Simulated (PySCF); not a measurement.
PySCF input for Ca(F)2 cation (CaF2), SMILES [F][Ca][F] (connectivity only; charge and spin as stated), charge +1, multiplicity 2, CAM-B3LYP/def2-TZVPD. Geometry optimised at TPSSh-D3(BJ)/def2-TZVP. The spin state was assumed, not searched. The isomer is the one that the SMILES or the coordinates give; other isomers of the formula were not compared.

```python
import numpy as np
from pyscf import gto, scf, dft, lo
from pyscf.data import radii
from pyscf.prop.polarizability import uks as pol

mol = gto.M(
    atom='''
    Ca   -0.00000000   -0.00000000    0.84926266
    F    -0.00000000   -1.00099089   -0.94362518
    F     0.00000000    1.00099089   -0.94362517
    ''',
    basis='def2-TZVPD',
    charge=1,
    spin=1,
    max_memory=1600,
    verbose=4,
)
mf = dft.UKS(mol, xc='cam-b3lyp').density_fit(auxbasis='def2-universal-jkfit')
mf.grids.level = 3
mf.conv_tol = 1e-10
mf.max_cycle = 100
mf.kernel()
fine, coarse = mf.grids, dft.Grids(mol).set(level=1).build(with_non0tab=True)
for _ in range(3):  # follow internal instabilities
    mf.grids = coarse
    mo, _, stable, _ = mf.stability(return_status=True, nroots=4)
    mf.grids = fine
    if stable:
        break
    mf.kernel(mf.make_rdm1(mo, mf.mo_occ))
mf.analyze()

# [left out here: the lines that compute and print the populations, bond orders and multipoles]
```

Program output:

```
[...]
MO #94  energy= 6.73434406960028   | 6.76371514585803   occ= 0 | 0
MO #95  energy= 6.7374355131616    | 6.7652333913296    occ= 0 | 0
MO #96  energy= 6.73971530572002   | 6.76718563051504   occ= 0 | 0
MO #97  energy= 6.74440894334529   | 6.76966342044868   occ= 0 | 0
MO #98  energy= 6.75091467391144   | 6.77024639627765   occ= 0 | 0
MO #99  energy= 6.75239907817186   | 6.77554721538916   occ= 0 | 0
MO #100 energy= 6.76071908695222   | 6.78910732393544   occ= 0 | 0
MO #101 energy= 6.76831964564487   | 6.79918864738999   occ= 0 | 0
MO #102 energy= 6.80080849921695   | 6.81128114636448   occ= 0 | 0
MO #103 energy= 6.83766652146058   | 6.86316639407046   occ= 0 | 0
MO #104 energy= 6.83932816925427   | 6.88780525392741   occ= 0 | 0
MO #105 energy= 8.21242476689289   | 8.29131085831223   occ= 0 | 0
MO #106 energy= 8.27255727857088   | 8.3290433945839    occ= 0 | 0
MO #107 energy= 8.30999951717549   | 8.34679511528183   occ= 0 | 0
MO #108 energy= 8.32159112509496   | 8.35304585047033   occ= 0 | 0
MO #109 energy= 8.32181342777612   | 8.35455190937235   occ= 0 | 0
MO #110 energy= 8.33780916181534   | 8.3719104667084    occ= 0 | 0
MO #111 energy= 8.35528326872461   | 8.38590818303904   occ= 0 | 0
MO #112 energy= 8.35544876326922   | 8.39682354202832   occ= 0 | 0
MO #113 energy= 8.43148445943257   | 8.46380839522075   occ= 0 | 0
MO #114 energy= 8.53122817681811   | 8.60759259440851   occ= 0 | 0
MO #115 energy= 56.7446324755617   | 56.7634089827534   occ= 0 | 0
MO #116 energy= 56.8723564251392   | 56.8911610796649   occ= 0 | 0

To work with the spin densities directly, `use mulliken_meta_spin()` only printing them here.

 ** Mulliken spin pop alpha/beta on meta-lowdin orthogonal AOs **
 ** Mulliken Spin Density (per AO)  **
spin_pop of  0 Ca 1s       -0.00000
spin_pop of  0 Ca 2s       -0.00000
spin_pop of  0 Ca 3s       -0.00000
spin_pop of  0 Ca 4s       -0.00302
spin_pop of  0 Ca 5s       -0.00012
spin_pop of  0 Ca 6s       -0.00003
spin_pop of  0 Ca 2px       0.00000
spin_pop of  0 Ca 2py       0.00000
spin_pop of  0 Ca 2pz       0.00000
spin_pop of  0 Ca 3px       0.00000
spin_pop of  0 Ca 3py       0.00001
spin_pop of  0 Ca 3pz       0.00003
spin_pop of  0 Ca 4px      -0.00007
spin_pop of  0 Ca 4py       0.00001
spin_pop of  0 Ca 4pz       0.00002
spin_pop of  0 Ca 5px      -0.00003
spin_pop of  0 Ca 5py       0.00001
spin_pop of  0 Ca 5pz      -0.00004
spin_pop of  0 Ca 6px      -0.00001
spin_pop of  0 Ca 6py       0.00007
spin_pop of  0 Ca 6pz       0.00002
spin_pop of  0 Ca 3dxy     -0.00065
spin_pop of  0 Ca 3dyz     -0.00238
spin_pop of  0 Ca 3dz^2    -0.00689
spin_pop of  0 Ca 3dxz     -0.00102
spin_pop of  0 Ca 3dx2-y2   -0.00131
spin_pop of  0 Ca 4dxy     -0.00030
spin_pop of  0 Ca 4dyz     -0.00021
spin_pop of  0 Ca 4dz^2    -0.00082
spin_pop of  0 Ca 4dxz     -0.00031
spin_pop of  0 Ca 4dx2-y2   -0.00049
spin_pop of  0 Ca 5dxy     -0.00001
spin_pop of  0 Ca 5dyz     -0.00018
spin_pop of  0 Ca 5dz^2    -0.00030
spin_pop of  0 Ca 5dxz     -0.00002
spin_pop of  0 Ca 5dx2-y2   -0.00004
spin_pop of  1 F 1s       -0.00000
spin_pop of  1 F 2s        0.00409
spin_pop of  1 F 3s       -0.00016
spin_pop of  1 F 4s        0.00001
spin_pop of  1 F 5s       -0.00008
spin_pop of  1 F 6s       -0.00009
spin_pop of  1 F 2px       0.00228
spin_pop of  1 F 2py       0.49400
spin_pop of  1 F 2pz       0.01296
spin_pop of  1 F 3px      -0.00073
spin_pop of  1 F 3py      -0.00122
spin_pop of  1 F 3pz      -0.00048
spin_pop of  1 F 4px      -0.00001
spin_pop of  1 F 4py      -0.00018
spin_pop of  1 F 4pz      -0.00008
spin_pop of  1 F 5px      -0.00007
spin_pop of  1 F 5py      -0.00029
spin_pop of  1 F 5pz      -0.00012
spin_pop of  1 F 3dxy      0.00000
spin_pop of  1 F 3dyz      0.00013
spin_pop of  1 F 3dz^2    -0.00020
spin_pop of  1 F 3dxz     -0.00005
spin_pop of  1 F 3dx2-y2   -0.00013
spin_pop of  1 F 4dxy     -0.00004
spin_pop of  1 F 4dyz     -0.00001
spin_pop of  1 F 4dz^2    -0.00014
spin_pop of  1 F 4dxz     -0.00007
spin_pop of  1 F 4dx2-y2   -0.00008
spin_pop of  1 F 5dxy     -0.00005
spin_pop of  1 F 5dyz     -0.00002
spin_pop of  1 F 5dz^2    -0.00008
spin_pop of  1 F 5dxz     -0.00006
spin_pop of  1 F 5dx2-y2   -0.00001
spin_pop of  1 F 4f-3      0.00001
spin_pop of  1 F 4f-2     -0.00000
spin_pop of  1 F 4f-1     -0.00000
spin_pop of  1 F 4f+0     -0.00001
spin_pop of  1 F 4f+1     -0.00000
spin_pop of  1 F 4f+2      0.00001
spin_pop of  1 F 4f+3      0.00001
spin_pop of  2 F 1s       -0.00000
spin_pop of  2 F 2s        0.00409
spin_pop of  2 F 3s       -0.00016
spin_pop of  2 F 4s        0.00001
spin_pop of  2 F 5s       -0.00008
spin_pop of  2 F 6s       -0.00009
spin_pop of  2 F 2px       0.00228
spin_pop of  2 F 2py       0.49400
spin_pop of  2 F 2pz       0.01296
spin_pop of  2 F 3px      -0.00073
spin_pop of  2 F 3py      -0.00122
spin_pop of  2 F 3pz      -0.00048
spin_pop of  2 F 4px      -0.00001
spin_pop of  2 F 4py      -0.00018
spin_pop of  2 F 4pz      -0.00008
spin_pop of  2 F 5px      -0.00007
spin_pop of  2 F 5py      -0.00029
spin_pop of  2 F 5pz      -0.00012
spin_pop of  2 F 3dxy      0.00000
spin_pop of  2 F 3dyz      0.00013
spin_pop of  2 F 3dz^2    -0.00020
spin_pop of  2 F 3dxz     -0.00005
spin_pop of  2 F 3dx2-y2   -0.00013
spin_pop of  2 F 4dxy     -0.00004
spin_pop of  2 F 4dyz     -0.00001
spin_pop of  2 F 4dz^2    -0.00014
spin_pop of  2 F 4dxz     -0.00007
spin_pop of  2 F 4dx2-y2   -0.00008
spin_pop of  2 F 5dxy     -0.00005
spin_pop of  2 F 5dyz     -0.00002
spin_pop of  2 F 5dz^2    -0.00008
spin_pop of  2 F 5dxz     -0.00006
spin_pop of  2 F 5dx2-y2   -0.00001
spin_pop of  2 F 4f-3      0.00001
spin_pop of  2 F 4f-2     -0.00000
spin_pop of  2 F 4f-1     -0.00000
spin_pop of  2 F 4f+0     -0.00001
spin_pop of  2 F 4f+1     -0.00000
spin_pop of  2 F 4f+2      0.00001
spin_pop of  2 F 4f+3      0.00001
 ** Mulliken Spin Density (per atom)  **
spin density of  0 Ca =     -0.01807
spin density of  1 F =      0.50903
spin density of  2 F =      0.50903
 ** Mulliken pop alpha/beta on meta-lowdin orthogonal AOs **
 ** Mulliken pop       alpha | beta **
pop of  0 Ca 1s        1.00000 | 1.00000
pop of  0 Ca 2s        0.99991 | 0.99991
pop of  0 Ca 3s        0.99982 | 0.99982
pop of  0 Ca 4s        0.03696 | 0.03998
pop of  0 Ca 5s        0.00044 | 0.00056
pop of  0 Ca 6s        0.00026 | 0.00028
pop of  0 Ca 2px       0.99998 | 0.99998
pop of  0 Ca 2py       0.99998 | 0.99998
pop of  0 Ca 2pz       0.99998 | 0.99998
pop of  0 Ca 3px       0.99981 | 0.99981
pop of  0 Ca 3py       0.99963 | 0.99961
pop of  0 Ca 3pz       0.99928 | 0.99924
pop of  0 Ca 4px       0.00006 | 0.00014
pop of  0 Ca 4py       0.00007 | 0.00006
pop of  0 Ca 4pz       0.00035 | 0.00033
pop of  0 Ca 5px       0.00024 | 0.00027
pop of  0 Ca 5py       0.00019 | 0.00019
pop of  0 Ca 5pz       0.00009 | 0.00013
pop of  0 Ca 6px       0.00002 | 0.00003
pop of  0 Ca 6py       0.00010 | 0.00003
pop of  0 Ca 6pz       0.00019 | 0.00017
pop of  0 Ca 3dxy      0.00286 | 0.00352
pop of  0 Ca 3dyz      0.02064 | 0.02301
pop of  0 Ca 3dz^2     0.00971 | 0.01660
pop of  0 Ca 3dxz      0.00564 | 0.00666
pop of  0 Ca 3dx2-y2    0.00264 | 0.00395
pop of  0 Ca 4dxy      0.00068 | 0.00098
pop of  0 Ca 4dyz      0.00127 | 0.00149
pop of  0 Ca 4dz^2     0.00037 | 0.00119
pop of  0 Ca 4dxz      0.00068 | 0.00099
pop of  0 Ca 4dx2-y2    0.00033 | 0.00081
pop of  0 Ca 5dxy      0.00020 | 0.00020
pop of  0 Ca 5dyz      0.00108 | 0.00126
pop of  0 Ca 5dz^2     0.00061 | 0.00090
pop of  0 Ca 5dxz      0.00052 | 0.00054
pop of  0 Ca 5dx2-y2    0.00019 | 0.00023
pop of  1 F 1s        0.99998 | 0.99998
pop of  1 F 2s        0.98558 | 0.98149
pop of  1 F 3s        0.00092 | 0.00108
pop of  1 F 4s        0.00007 | 0.00005
pop of  1 F 5s        0.00015 | 0.00023
pop of  1 F 6s        0.00018 | 0.00026
pop of  1 F 2px       0.99117 | 0.98890
pop of  1 F 2py       0.99401 | 0.50001
pop of  1 F 2pz       0.97663 | 0.96367
pop of  1 F 3px       0.00075 | 0.00148
pop of  1 F 3py       0.00008 | 0.00130
pop of  1 F 3pz       0.00062 | 0.00109
pop of  1 F 4px       0.00003 | 0.00004
pop of  1 F 4py       0.00018 | 0.00036
pop of  1 F 4pz       0.00043 | 0.00052
pop of  1 F 5px       0.00043 | 0.00050
pop of  1 F 5py       0.00021 | 0.00050
pop of  1 F 5pz       0.00072 | 0.00085
pop of  1 F 3dxy      0.00017 | 0.00016
pop of  1 F 3dyz      0.00068 | 0.00055
pop of  1 F 3dz^2     0.00085 | 0.00105
pop of  1 F 3dxz      0.00068 | 0.00073
pop of  1 F 3dx2-y2    0.00021 | 0.00033
pop of  1 F 4dxy      0.00014 | 0.00018
pop of  1 F 4dyz      0.00039 | 0.00040
pop of  1 F 4dz^2     0.00053 | 0.00067
pop of  1 F 4dxz      0.00065 | 0.00072
pop of  1 F 4dx2-y2    0.00008 | 0.00017
pop of  1 F 5dxy      0.00014 | 0.00019
pop of  1 F 5dyz      0.00019 | 0.00021
pop of  1 F 5dz^2     0.00019 | 0.00027
pop of  1 F 5dxz      0.00048 | 0.00054
pop of  1 F 5dx2-y2    0.00007 | 0.00008
pop of  1 F 4f-3      0.00001 | 0.00000
pop of  1 F 4f-2      0.00000 | 0.00000
pop of  1 F 4f-1      0.00000 | 0.00001
pop of  1 F 4f+0      0.00000 | 0.00001
pop of  1 F 4f+1      0.00000 | 0.00000
pop of  1 F 4f+2      0.00001 | 0.00000
pop of  1 F 4f+3      0.00001 | 0.00000
pop of  2 F 1s        0.99998 | 0.99998
pop of  2 F 2s        0.98558 | 0.98149
pop of  2 F 3s        0.00092 | 0.00108
pop of  2 F 4s        0.00007 | 0.00005
pop of  2 F 5s        0.00015 | 0.00023
pop of  2 F 6s        0.00018 | 0.00026
pop of  2 F 2px       0.99117 | 0.98890
pop of  2 F 2py       0.99401 | 0.50001
pop of  2 F 2pz       0.97663 | 0.96367
pop of  2 F 3px       0.00075 | 0.00148
pop of  2 F 3py       0.00008 | 0.00130
pop of  2 F 3pz       0.00062 | 0.00109
pop of  2 F 4px       0.00003 | 0.00004
pop of  2 F 4py       0.00018 | 0.00036
pop of  2 F 4pz       0.00043 | 0.00052
pop of  2 F 5px       0.00043 | 0.00050
pop of  2 F 5py       0.00021 | 0.00050
pop of  2 F 5pz       0.00072 | 0.00085
pop of  2 F 3dxy      0.00017 | 0.00016
pop of  2 F 3dyz      0.00068 | 0.00055
pop of  2 F 3dz^2     0.00085 | 0.00105
pop of  2 F 3dxz      0.00068 | 0.00073
pop of  2 F 3dx2-y2    0.00021 | 0.00033
pop of  2 F 4dxy      0.00014 | 0.00018
pop of  2 F 4dyz      0.00039 | 0.00040
pop of  2 F 4dz^2     0.00053 | 0.00067
pop of  2 F 4dxz      0.00065 | 0.00072
pop of  2 F 4dx2-y2    0.00008 | 0.00017
pop of  2 F 5dxy      0.00014 | 0.00019
pop of  2 F 5dyz      0.00019 | 0.00021
pop of  2 F 5dz^2     0.00019 | 0.00027
pop of  2 F 5dxz      0.00048 | 0.00054
pop of  2 F 5dx2-y2    0.00007 | 0.00008
pop of  2 F 4f-3      0.00001 | 0.00000
pop of  2 F 4f-2      0.00000 | 0.00000
pop of  2 F 4f-1      0.00000 | 0.00001
pop of  2 F 4f+0      0.00000 | 0.00001
pop of  2 F 4f+1      0.00000 | 0.00000
pop of  2 F 4f+2      0.00001 | 0.00000
pop of  2 F 4f+3      0.00001 | 0.00000
In total            19.00000 | 18.00000
 [note: PySCF takes these on meta-Lowdin orbitals]
 ** Mulliken atomic charges   ( Nelec_alpha | Nelec_beta ) **
charge of  0Ca =      1.81239  (     9.08477      9.10284 )
charge of  1F =     -0.40620  (     4.95761      4.44858 )
charge of  2F =     -0.40620  (     4.95761      4.44858 )

WARN: System has nonzero charge 1; the dipole moment is origin-dependent.
Location of origin: [0. 0. 0.]

Dipole moment(X, Y, Z, Debye): -0.00000, -0.00000,  9.23328
Mulliken charges [ 1.7491 -0.3745 -0.3745] spin [-0.0228  0.5114  0.5114]
lowdin charges [ 1.745  -0.3725 -0.3725] spin [-0.024  0.512  0.512]
meta_lowdin charges [ 1.8124 -0.4062 -0.4062] spin [-0.0181  0.509   0.509 ]
bond order Ca1-F2: Mayer 0.235, Wiberg (Lowdin) 0.837
bond order Ca1-F3: Mayer 0.235, Wiberg (Lowdin) 0.837
bond order F2-F3: Mayer 0.381, Wiberg (Lowdin) 0.987
dipole / D [-0.     -0.      9.2333] traceless quadrupole (Buckingham) / D A [[-1.2143  0.     -0.    ]
 [ 0.     -4.6123  0.    ]
 [-0.      0.      5.8266]]
ESP charges [ 1.5781 -0.2891 -0.2891]
Isotropic polarizability 23.0601667406
Polarizability anisotropy 22.9671153053
```

The calculation finished and met its thresholds.
